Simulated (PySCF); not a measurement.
# How methods differ on the ionisation energy of Rn(69+)

Rn(69+) [Ne] 3s2 3p5 (2P) → Rn(70+) [Ne] 3s2 3p4 (3P), as a difference of total energies. Computed with PySCF 2.14 in an uncontracted even-tempered set (17 s from 21 bohr⁻², ratio 2.5; 13 p from 28 bohr⁻², ratio 2.5; 4 d from 110 bohr⁻², ratio 2.7; 4 f from 170 bohr⁻², ratio 2.7), with scalar relativity by spin-free X2C-1e. Correlated levels: outer shells: 1s2 frozen; virtual orbitals above 40 to 60 times the deepest correlated orbital energy dropped. The calculations carry no spin-orbit coupling.

| method | ionisation energy (eV) |
| --- | --- |
| UHF | 8628.3 |
| LDA | 8629.7 |
| PBE | 8631.2 |
| PW91 | 8632.2 |
| M06-2X | 8631.8 |
| MP2 (outer shells) | 8629.6 |
| SCS-MP2 (outer shells) | 8629.5 |

**Question.** Estimate what PBE0 gives.

**Answer.** 8631.0 eV, closest to PBE among the rows shown.

**Question.** Estimate what r2SCAN gives.

**Answer.** 8631.8 eV, closest to M06-2X among the rows shown.

Spin-orbit coupling is strong in these open shells (close to jj coupling). The scalar numbers leave it out and a first-order estimate fails, so it can dominate the gap to the real levels.

Breit and QED terms and the two-electron picture change are absent.

For comparison: 8410 ± 50 eV (theoretical estimate listed by NIST; NIST Atomic Spectra Database, ionization energies).
